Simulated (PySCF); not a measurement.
The scaffold cyclopropyl-X carries different groups X. Isolated molecules, 0 K electronic values unless said otherwise. One relaxed conformer stands for each flexible species; it need not be the lowest. Strings in code marks are SMILES.

Method: M06-2X/def2-TZVP // B3LYP-D3(BJ)/def2-TZVP in PySCF. All candidates: neutral, multiplicity 1. Excitations are Tamm–Dancoff values on a coarser integration grid. The basis has no diffuse functions, so Rydberg states are missing or too high.

| Property | Value |
|---|---|
| T1 excitation (TDA) | 2.07 eV |
| HOMO | -7.52 eV |
| HOMO–LUMO gap | 6.49 eV |

### Question
Name which member has these values.
A. `S=CC1CC1` (S–C–C–C torsion 147°)
B. `COC1CC1` (C–O–C–C torsion 83°)
C. `NC1CC1`
D. `CSC1CC1` (C–S–C–C torsion 76°)

### Answer
A, `S=CC1CC1` (S–C–C–C torsion 147°). The others give `CSC1CC1` (C–S–C–C torsion 76°): 5.06 eV, -7.46 eV, 9.16 eV; `NC1CC1`: 6.64 eV, -8.32 eV, 10.24 eV; `COC1CC1` (C–O–C–C torsion 83°): 7.65 eV, -8.63 eV, 10.81 eV
